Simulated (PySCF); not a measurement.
# The third ionisation energy along the noble gases

Calculated with PySCF 2.14 from differences of total energies of unrestricted determinants, without spin-orbit coupling. Values in eV. The last column holds reference values (NIST; (s) semi-empirical, (t) theoretical, else measured). Unmarked ones compare directly (S terms, centres of terms, or small fine structure); those marked * lie between the lowest fine-structure levels and include a spin-orbit shift.

| element | configurations | PBE | SCS-MP2 (valence) | MP2 (valence and next inner shell) | SCS-MP2 (valence and next inner shell) | CCSD(T) (valence) | CCSD(T) (valence and next inner shell) | reference |
| --- | --- | --- | --- | --- | --- | --- | --- | --- |
| Ne (x2c-TZVPPall with one added diffuse shell each of s, p, d type, spin-free X2C) | [He] 2s2 2p4 → [He] 2s2 2p3 | 63.878 | 63.096 | 63.018 | 63.099 | 63.059 | 63.071 | 63.423 * |
| Ar (x2c-TZVPPall with one added diffuse shell each of s, p, d type, spin-free X2C) | [Ne] 3s2 3p4 → [Ne] 3s2 3p3 | 40.730 | 40.260 | 40.195 | 40.270 | 40.309 | 40.331 | 40.735 ± 0.012 (s) * |
| Kr (x2c-TZVPPall with one added diffuse shell each of s, p, d type, spin-free X2C) | [Ar] 3d10 4s2 4p4 → [Ar] 3d10 4s2 4p3 | 35.531 | 35.116 | 35.110 | 35.157 | n/a | 35.223 | 35.838 ± 0.02 * |
| Xe (x2c-TZVPPall with one added diffuse shell each of s, p, d, f type, spin-free X2C) | [Kr] 4d10 5s2 5p4 → [Kr] 4d10 5s2 5p3 | 30.459 | 29.951 | 30.063 | 30.063 | 30.038 | 30.154 | 31.05 ± 0.04 (s) * |
| Rn (x2c-TZVPPall with one added diffuse shell each of s, p, d, f type, spin-free X2C) | [Xe] 4f14 5d10 6s2 6p4 → [Xe] 4f14 5d10 6s2 6p3 | 28.689 | 28.228 | 28.343 | 28.335 | 28.316 | 28.427 | 29.4 ± 1 (s) * |

For Rn a determinant mixes LS terms or the coupling is close to jj, so these rows are model values.

"Valence" correlates the outer s and p shells and, in groups 3 to 12 and the f block, the outer d or f shell, open or full, or the next shell where the ion has no valence electron left; the wider scheme adds the next inner shell.
